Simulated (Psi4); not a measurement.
CH$_{5}$AlO$_{2}$, charge +1, doublet, at a GFN2-xTB geometry (such geometries of metal compounds can be far from the true shape) (a state made from the parent by changing its charge; the spin is typed, not shown lowest).

The Psi4 input:
```
memory 2 GB

molecule {
1 2
Al    0.17618964    0.16585162    0.01209088
C    -1.36611586   -1.29259627   -0.09020564
H    -0.95340228   -2.12659349   -0.65619572
H    -2.07484102   -0.65632500   -0.62522785
H    -1.63231993   -1.55004014    0.93367067
O    -0.33986226    1.48049779   -0.80667600
H    -0.11474906    2.36435500   -1.09400626
O     1.41811254   -0.42120532    0.86289216
H     2.05553972   -0.90622941    1.37608231
}

set {
  basis 6-311g**
  reference uhf
}

energy('mp2')
print_variables()
```

Task: Give the total energy at the level MP2/6-311G** (Psi4 1.11).

Result: -433.049340 Ha

Task: Predict the number of basis functions from MP2/6-311G**.

Result: 110

These values belong to the state on which the SCF converged, which isn't shown to be the lowest.
